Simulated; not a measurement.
Species: C3H4N, SMILES `C#C[N+]C` (charge 1, multiplicity 1).

### Question
Give a relaxed geometry from B3LYP-D3(BJ)/def2-TZVP.

### Answer
One answer among several that fit: the end point of this relaxation (other conformers can exist; outside a Z-matrix the atoms follow the SMILES, hydrogens last).
Bonds (Å): C1–C2 1.244, C1–H5 1.073, C2–N3 1.244, N3–C4 1.409, C4–H6 1.105, C4–H7 1.087, C4–H8 1.105. Angles (°): C2–C1–H5 177.1, C1–C2–N3 172.8, C2–N3–C4 127.3, N3–C4–H6 106.0, N3–C4–H7 116.0, N3–C4–H8 106.0, H6–C4–H7 113.2, H6–C4–H8 101.0, H7–C4–H8 113.2.
